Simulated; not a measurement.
`O=C([SiH3])O[SiH2]F` + `F/C=C/C(F)F` → `O=C([SiH3])O[SiH3]` + `FC(F)=CC(F)F`  (formal exchange of groups at the Si–F bond)

Isolated molecules relaxed with PBE0-D4/def2-TZVP; ΔE leaves out vibrations. CCSD(T)/CBS is the MP2 limit (def2-TZVPP, def2-QZVPP) plus CCSD(T) − MP2 in def2-TZVPP, frozen cores. Functionals use def2-TZVPP. Each species was taken in one conformer, which may not be the lowest.

```
          level  ΔE (eV)
         PBE-D4     1.87
 MP2/def2-TZVPP     2.19
CCSD/def2-TZVPP     2.15
  HF/def2-QZVPP     2.21
```

Task: What does CCSD(T)/CBS give? (Best estimate.)

Result: The calculation gave: +2.19 eV. The listed levels differ from it by -0.32, 0.00, -0.04, 0.02 eV.

Largest T1 diagnostic among the species: 0.016.

From PBE to PBE0 (25 % exact exchange), in def2-TZVPP and without D4, ΔE moves by +0.08 eV.

CCSD(T)/CBS has its own doubt, a few kJ/mol and more with outer-core shells, so smaller differences from it don't rank the levels.

Wall times of runs on species here (9 to 11 atoms): PBE-D4/def2-TZVPP single point (4 runs), 1.6 to 2.5 s each; CCSD(T)/def2-TZVPP single point (4 runs), 2 to 5.1 min each. They ran on 4 threads of various AMD EPYC and Arm Neoverse processors. The hosts were shared with other jobs. The program was a development build.
